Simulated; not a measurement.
Reaction (formal exchange of groups at a C–C bond): `CC(C)CO` + `C[CH](C)[GaH2]` → `C[C](C)([GaH2])CO` + propane

Computed with an electronic-structure code on PBE0-D4/def2-TZVP structures; ΔE is electronic, products minus reactants. CCSD(T)/CBS adds triple-zeta CCSD(T) − MP2 to the extrapolated MP2 energy (def2 sets, frozen cores). Functionals use def2-TZVPP. For Ga outer-core shells are correlated without core-valence functions, which leaves a few kJ/mol of doubt a bond. Scalar relativity is left out up to krypton. Each species was taken in one conformer, which may not be the lowest. Close contacts that the SMILES don't draw, and that count in the energies: O···Ga 2.22 Å in `C[C](C)([GaH2])CO`.

Q: Is it downhill or uphill in electronic energy at CCSD(T)/CBS, and by how much? (Best estimate.)

A: The calculation gave: Downhill: ΔE = -32.5 kJ/mol.

Q: What do these levels give: PBE, HF/def2-TZVPP, SCS-MP2/def2-TZVPP, CCSD/def2-TZVPP, MP2/def2-QZVPP, HF/CBS(def2)? (Estimate.)

A: the program gave: PBE -26.1, HF/def2-TZVPP -20.4, SCS-MP2/def2-TZVPP -35.3, CCSD/def2-TZVPP -33.5, MP2/def2-QZVPP -35.8, HF/CBS(def2) -18.7 kJ/mol.

Largest T1 diagnostic among the species: 0.011.

The D4 term adds −6.8 kJ/mol with B3LYP and −3.7 kJ/mol with PBE0; it sums over pairs of atoms, weighted by their polarisabilities, and B3LYP, whose exchange is more repulsive, gets the larger term. In def2-TZVPP, CCSD(T) changes the Hartree–Fock value by −15.7 kJ/mol (the triples alone add −2.6 kJ/mol) and MP2 changes it by −18.0 kJ/mol.

B3LYP here is the variant with VWN-RPA as its local correlation; programs differ in this.

Wall times of runs on species here (11 to 17 atoms): PBE0-D4/def2-TZVPP single point (4 runs), 2.3 to 4.4 s each on 2 to 4 threads, plus one NVIDIA H100 GPU for one of the runs; PBE0-D4/def2-TZVP vibrational analysis (2 runs), 1.7 to 2.5 min each on 2 to 4 threads. They ran on various AMD EPYC, Arm Neoverse and Intel Xeon processors (where recorded). Some hosts and some GPUs were shared with other jobs. The program was a development build.
